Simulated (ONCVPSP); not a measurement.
# Sb: ONCV pseudisation with PW91, fully relativistic reference atom.

| Property | Result |
| --- | --- |
| Element | Sb (Z = 51) |
| Generator | ONCVPSP 4.0.1 |
| Type | optimised norm-conserving Vanderbilt (ONCV) |
| Functional | PW91 |
| Relativity | fully relativistic |
| Frozen core | [Kr] 4d10 |
| Valence charge | 5 |
| Reference configuration | 5s1.75 5p3.25 |
| Partial waves | 5s: rc 2.05 bohr, ncon 4, nbas 7, qcut 2.7 1/bohr, 2 projectors, debl 2.8 Ha; 5p: rc 2.05 bohr, ncon 5, nbas 8, qcut 3.7 1/bohr, 3 projectors, debl 3.8 Ha; d scattering state at 0.11 Ha: rc 1.95 bohr, ncon 4, nbas 8, qcut 5.2 1/bohr, 2 projectors, debl 2.5 Ha |
| Local potential | polynomial inside 1.40 bohr (lpopt 5, dvloc0 0 Ha) |
| Core correction | Teter function, fcfact 5, rcfact 1.35 |

Open shells are filled in proportion to 2j + 1.

All-electron outer shells of the reference configuration (PW91, scalar-relativistic, ld1.x):

```csv
shell,level (eV),outermost node (bohr),outermost maximum (bohr)
4p,-102.19,0.39,0.76
4d,-33.90,0.38,0.84
5s,-13.11,0.95,1.88
5p,-5.02,1.04,2.32
```

(1) Is a potential produced?

Results:

(1) No. ONCVPSP 4.0.1 stopped with "ERROR pspot: first pseudo wave function has node, program will stop": the optimised pseudo-wave of the first projector has a node, so the radial equation cannot be inverted for a potential. It happened in the d channel.

The ONCVPSP run behind this lasted 3.5 s of wall time on one thread (processor not recorded).
